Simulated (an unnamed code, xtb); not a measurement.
Relative energy of two isomers of C2HClN2Se

Structure X: `Clc1cn[se]n1`, a singlet. Structure Y: `Clc1ncn[se]1`, a singlet. Both are isolated molecules in the gas phase, relaxed with PBE0-D3(BJ)/def2-SVP.

Task: Estimate E(Y) − E(X) at the level CCSD(T)/def2-SVP + ΔMP2/def2-TZVPP.

Result: Calculated at CCSD(T)/def2-SVP + ΔMP2/def2-TZVPP: E(Y) − E(X) = −12.1 kJ/mol, so structure Y lies lower.

The same difference at several levels:

```tsv
level	geometry	E(Y) − E(X) (kJ/mol)	departure from the last row (kJ/mol)	job, with rough time for the two
GFN2-xTB	GFN2-xTB	−1.3	+10.8	optimisation
HF/STO-3G	GFN2-xTB	−6.9	+5.1	single point, 0.66 s
r2SCAN-D4/def2-SVP	GFN2-xTB	−25.7	−13.6	single point, 2.7 s
PBE0-D3(BJ)/def2-SVP	PBE0-D3(BJ)/def2-SVP	−23.5	−11.4	optimisation, 31 s
HF/def2-SVP	PBE0-D3(BJ)/def2-SVP	−29.6	−17.5	part of the CCSD(T) run
MP2/def2-SVP	PBE0-D3(BJ)/def2-SVP	−17.4	−5.3	part of the CCSD(T) run
CCSD(T)/def2-SVP	PBE0-D3(BJ)/def2-SVP	−20.3	−8.2	single point
CCSD(T)/def2-SVP + ΔMP2/def2-TZVPP	PBE0-D3(BJ)/def2-SVP	−12.1		single point, 41 s
```

As drawn, Y has 1 C∷N, 1 C∷Se in place of 1 C∷C, 1 N∷Se (∷ is an aromatic bond).

GFN2-xTB finds them nearly level. The largest departure from CCSD(T)/def2-SVP + ΔMP2/def2-TZVPP is that of HF/def2-SVP, 17.5 kJ/mol. The last row adds to CCSD(T) the change of the MP2 difference between the two basis sets, here +8.2 kJ/mol.

With thermal terms from frequencies at re-optimised GFN2-xTB minima (ideal gas, soft modes damped towards free rotors, one conformer each, 298.15 K, 1 atm): the zero-point term adds +0.6 kJ/mol; ΔH is −11.4 and ΔG −11.9 kJ/mol.

The correlated steps freeze 18 core orbitals; the filled d shell of Se is correlated, in a basis made for valence electrons. Programs: unnamed code, xtb 6.7.1; the last row on 2 threads of Intel(R) Xeon(R) Platinum 8488C (Sapphire Rapids) on a shared host.
